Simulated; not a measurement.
PBE against PBE0 for H8O3Si3 (SMILES O[SiH2]O[SiH2]O[SiH3]), multiplicity 1. Each level is taken at its own relaxed geometries (where no basis is named, def2-TZVP; DFT functionals carry a dispersion term only where D3 is named).

The structure compared is the lowest at PBE0 among those that both levels reach and that pass the checks made (modes over 15 cm⁻¹, clear bonding, no singlet with degenerate open orbitals and, where defined, T1 under 0.022 for singlets or 0.03 for open shells and <S²> within 0.1 of the pure value). Its geometry at PBE0:

```xyz
14

O      3.4045     1.1281    -0.4173
Si     2.3466    -0.1214    -0.4383
O      0.8215     0.3640    -0.1165
Si    -0.3403     0.5900     1.0028
O     -1.5827    -0.4237     0.7382
Si    -2.8424    -0.8476    -0.2163
H      3.3669     1.7681    -1.1290
H      2.8176    -1.0461     0.6152
H      2.3100    -0.7555    -1.7781
H     -0.8163     1.9886     0.8890
H      0.1957     0.2956     2.3513
H     -3.8653    -1.5122     0.6270
H     -2.3835    -1.7857    -1.2717
H     -3.4324     0.3578    -0.8566
```
Charge 0, spin multiplicity 1.

```
quantity                                 PBE   PBE0  PBE − PBE0
-------------------------------------  -----  -----  ----------
mean O–H bond (Å)                      0.969  0.958      +0.012
mean O–Si bond (Å)                     1.651  1.632      +0.019
mean Si–H bond (Å)                     1.492  1.483      +0.010
highest mode (cm⁻¹)                     3765   3928        -163
harmonic zero-point energy (kcal/mol)  51.28  53.02       -1.74
```

The ab initio and DFT runs are restricted. Only some starts were tried; other isomers or loose complexes may lie lower. Modes are matched by rank, not by symmetry. 

PBE0 is itself an approximate functional, so these are differences between two approximations. Differences are taken before rounding.
Bonds are judged by distance (1.2 times the sum of covalent radii, 1.32 for bridging hydrogen, 1.5 where pieces are held stiffly; atoms across a flat four-ring of two O, N, S or halogen bridges, and doubly bridged s-block atoms, are not joined).
